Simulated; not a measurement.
Values are calculated unless marked as measured or tabulated.
Species: Np52+. Configuration: [Kr] 4d5.

Level of theory: scalar-relativistic Kohn-Sham, SCAN, spin-polarised, spherical densities, finite nucleus; open shells are filled with parallel spins first (spin-orbit coupling, left out, can overturn this in heavy ions); meta-GGA in the generalised Kohn-Sham scheme; Fermi nuclear charge, rms radius 5.7436 fm (a radial shooting solver on a logarithmic mesh with Libxc functionals).

Energy parts (eV):
| part | energy |
|---|---|
| total | -728669.98 |
| kinetic | 869055.11 |
| electron-nucleus | -1732270.38 |
| Hartree | 144674.82 |
| exchange-correlation | -10129.54 |

Orbitals (lengths in bohr, moments of r in powers of bohr):
orbital  occ.  eigenvalue (eV)      <r>  <1/r>
1s up       1        -121850.9  0.01344  125.0
1s down     1        -121850.4  0.01344  125.0
2s up       1        -25107.06  0.05635  29.51
2s down     1        -25100.99  0.05635  29.51
2p up       3        -21252.98  0.05265  24.50
2p down     3        -21246.84  0.05265  24.50
3s up       1        -8315.889   0.1440  11.00
3s down     1        -8311.837   0.1440  11.00
3p up       3        -7236.362   0.1479  9.596
3p down     3        -7231.598   0.1478  9.599
3d up       5        -6335.170   0.1343  8.877
3d down     5        -6327.937   0.1342  8.877
4s up       1        -3803.049   0.2916  5.212
4s down     1        -3777.651   0.2919  5.207
4p up       3        -3409.918   0.3061  4.690
4p down     3        -3385.263   0.3065  4.682
4d up       5        -3049.359   0.3047  4.358

The highest occupied level is 4d up at -3049.4 eV. The spin density at the nucleus is -23.53 e/bohr^3 (1s -33.54, 2s -80.73, 3s 38.45, 4s 52.28). The electron density at the nucleus is 7.463e+06 e/bohr^3 (large components only). Summed over all electrons, <r^2> = 1.797 bohr^2, which gives a Langevin (diamagnetic) susceptibility term of -1.42 x 10^-6 cm^3/mol. The density falls to 0.001 e/bohr^3 at r = 0.84 bohr. Spin moment in Bohr magnetons: 5. For comparison, the ionisation energy in NIST's Atomic Spectra Database is 3041 eV (theoretical). In exact Kohn-Sham theory the highest level is minus the ionisation energy; the functional's error, spin-orbit coupling or QED terms that a run lacks, the filling of open shells and the uncertainty of a tabulated value can all part the two.

Empty levels of this run are not shown, since the potential may be unsettled where no density lies.

Time and hardware: the calculation behind this took 0.2 s on one thread (processor not recorded).
